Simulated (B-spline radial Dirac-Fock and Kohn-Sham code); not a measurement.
## Relativistic shifts of the levels of Sg⁷⁴⁺

System: seaborgium as Sg⁷⁴⁺, configuration [Ar] 3d10 4s2 4p2 (predicted ground configuration).

Both columns are ΔSCF binding energies of the configuration average from a radial atomic solver: non-relativistic Hartree-Fock with a point nucleus, and Dirac-Fock with a finite nucleus and the Coulomb interaction alone, averaged over the two j levels with weights 2j+1.

```
shell  Hartree-Fock (eV)  Dirac-Fock (eV)  shift (eV)  shift (%)
   1s           140603.9         171231.3   +30627.43     +21.78
   2s            29343.2          38175.6    +8832.41     +30.10
   2p            28655.2          31835.5    +3180.37     +11.10
   3s            11171.9          13666.8    +2494.87     +22.33
   3p            10842.4          11879.9    +1037.53      +9.57
   3d            10256.5          10335.5      +79.02      +0.77
   4s             5740.2           6677.1     +936.87     +16.32
   4p             5599.9           6018.3     +418.42      +7.47
```

Relativity binds 1s, 2s, 2p, 3s, 3p, 3d, 4s, 4p more strongly, among those listed most of all 2s in relative terms.

Values without a named source are computed, but for edge energies of neutral atoms, which are taken from tables.
